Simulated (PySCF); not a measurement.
Species: trans-RuBr2(CO)4, C4Br2O4Ru (singlet state).
Geometry (PBE0-D3(BJ)/def2-SVP, Å), atoms numbered from 1 in this order:
```xyz
11
C4Br2O4Ru angstrom
Ru     0.0075   -0.0074    0.0033
Br     0.0850   -0.0076    2.5411
Br    -0.0665   -0.0057   -2.5344
C      1.9628   -0.0196   -0.0489
O      3.0931   -0.0262   -0.0777
C     -1.9479    0.0040    0.0476
O     -3.0786    0.0104    0.0665
C      0.0204    1.9480    0.0031
O      0.0327    3.0787    0.0008
C     -0.0027   -1.9648    0.0102
O     -0.0077   -3.0953    0.0193
```

Computed with TDDFT CAM-B3LYP/def2-SVPD, vertical, gas phase, core orbitals frozen in the response, def2 core potentials past Kr in PySCF. Spin–orbit coupling is left out.

Ground-to-excited transition dipoles (e·a0, same axes as the geometry; the sign carries no meaning), for the states with f of 0.002 or more among the lowest 10:

```csv
state,E (hartree),μx,μy,μz
S9,0.1734,-0.012,-0.167,0.001
S10,0.1735,0.167,-0.012,-0.004
```

Q: Work out the oscillator strengths.

A: f = (2/3) ΔE |μ|² with ΔE in hartree (27.2114 eV).

```csv
state,|μ|² (au),|μ| (D),f
S9,0.028,0.42,0.003
S10,0.028,0.43,0.003
```

Q: The point group is D4h. Which irreducible representation does each state belong to?

A: From a totally symmetric ground state, an allowed state transforms like the component of the dipole operator along its μ. Polarised across the main axis, so Eu: S9 and S10.

Q: How is the summed strength of these states shared among x, y and z?

A: (2/3) Σ ΔE μα² gives 0.003 for x, 0.003 for y and 0.000 for z, 0.006 in all.

Q: What peak molar absorption coefficient would the strongest computed level give as a lone Gaussian band 0.4 eV wide at half height?

A: ε(max) = 2.175×10⁸ f / FWHM, with the width in cm⁻¹. S9/S10 (f summed): 2.175×10⁸ × 0.0065 / 3226 ≈ 440 L mol⁻¹ cm⁻¹.

S9/S10 coincide within about 0.01 eV; within a degenerate level the directions of the single components are arbitrary.

The vertical ionisation energy (ΔSCF) is 9.27 eV, 4.55 eV above S10.

The run took 5.3 min of wall time (grids of density and orbitals included) on Intel Xeon 6975P-C, one thread (shared host), and the process peaked at 1.9 GiB of memory.
